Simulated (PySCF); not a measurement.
NICS in rings of unrelated molecules.

Definitions: NICS(0) = −σiso at the ring centroid; NICS(1) = −σiso and NICS(1)zz = −σzz at ±1 Å along the ring normal z. Level: GIAO PBE0/pcSseg-1 (PySCF, non-relativistic, gas phase) on the GFN2-xTB geometries, one conformer each. Atom numbers follow the mapped SMILES.

Problem. Order these rings by mean NICS(1)zz, lowest (most negative) first (ppm).
A. ring C4–C5–C6–C7–C11–C12 in `[O:1]=[C:2]([F:3])[c:4]1[cH:5][cH:6][c:7]([C:8](=[O:9])[F:10])[cH:11][cH:12]1`
B. ring Si2–Si5–Si6–Si7–Si8 in `[OH:1][Si:2]1([CH2:3][Cl:4])[SiH2:5][SiH2:6][SiH2:7][SiH2:8]1`
C. ring C3–O4–C5–C6–P9 in `[CH3:1][CH2:2][c:3]1[o:4][cH:5][c:6]([S:7][CH3:8])[p:9]1`
D. ring C2–O3–C4–C5–C6 in `[CH3:1][C@H:2]1[O:3][CH2:4][CH:5]=[C:6]1[CH2:7][F:8]`
E. ring C3–C4–O5 in `[SiH3:1][CH2:2][C@H:3]1[CH2:4][O:5]1`
F. ring C6–O7–C8 in `[F:1][CH2:2][C@@H:3]1[CH2:4][CH2:5][C@@H:6]2[O:7][C@H:8]12`
G. ring C3–Si4–S5–C6–S7–C8 in `[CH2:1]=[CH:2][C@@H:3]1[SiH2:4][S:5][CH2:6][S:7][C@@H:8]1[F:9]`

Solution. A (-27.0), F (-25.3), C (-22.9), E (-21.2), D (-4.3), B (2.3), G (5.4).

```json
{"SMILES": "O=C(F)c1ccc(C(=O)F)cc1", "ring": "6-membered carbocycle; formal bonds all aromatic", "NICS(0)": "-8.5", "NICS(1)": "-11.3", "NICS(1)zz": "-27.0", "HOMA": "0.98", "rms pucker (Å)": "0.00", "ring atoms with four or more neighbours": "0"}
{"SMILES": "FC[C@@H]1CC[C@@H]2O[C@H]12", "ring": "3-membered ring with O; formal bonds all single", "NICS(0)": "-48.5", "NICS(1)": "-7.8", "NICS(1)zz": "-25.3", "HOMA": "–", "rms pucker (Å)": "0.00", "ring atoms with four or more neighbours": "2"}
{"SMILES": "CCc1occ(SC)p1", "ring": "5-membered ring with O and P; formal bonds all aromatic", "NICS(0)": "-10.6", "NICS(1)": "-10.1", "NICS(1)zz": "-22.9", "HOMA": "0.44", "rms pucker (Å)": "0.00", "ring atoms with four or more neighbours": "0"}
{"SMILES": "[SiH3]C[C@H]1CO1", "ring": "3-membered ring with O; formal bonds all single", "NICS(0)": "-46.9", "NICS(1)": "-6.1", "NICS(1)zz": "-21.2", "HOMA": "–", "rms pucker (Å)": "0.00", "ring atoms with four or more neighbours": "2"}
{"SMILES": "C[C@H]1OCC=C1CF", "ring": "5-membered ring with O; formal bonds 1 double, 4 single", "NICS(0)": "-4.3", "NICS(1)": "-2.6", "NICS(1)zz": "-4.3", "HOMA": "–", "rms pucker (Å)": "0.03", "ring atoms with four or more neighbours": "2"}
{"SMILES": "O[Si]1(CCl)[SiH2][SiH2][SiH2][SiH2]1", "ring": "5-membered ring with 5 Si; formal bonds all single", "NICS(0)": "-1.0", "NICS(1)": "-1.8", "NICS(1)zz": "2.3", "HOMA": "–", "rms pucker (Å)": "0.04", "ring atoms with four or more neighbours": "5"}
{"SMILES": "C=C[C@@H]1[SiH2]SCS[C@@H]1F", "ring": "6-membered ring with 2 S and Si; formal bonds all single", "NICS(0)": "-2.0", "NICS(1)": "-1.4", "NICS(1)zz": "5.4", "HOMA": "–", "rms pucker (Å)": "0.32", "ring atoms with four or more neighbours": "4"}
```

NICS(0) gives another order. The isotropic NICS(1) gives another order. HOMA uses Krygowski's 1993 parameters; it is left out where a ring has a four-coordinate atom, a triple bond, no multiple bond or a kind of bond without parameters. NICS(1) and NICS(1)zz are means over the two faces.

Time and hardware: 7 timed runs behind this (PBE0/pcSseg-1 NMR shielding; inputs of 13 to 19 atoms) took 15 s to 1.9 min of wall time each (median 39 s), on one thread of various AMD EPYC, Arm Neoverse and Intel Xeon processors (where recorded). Some hosts were shared, so the times are rough.
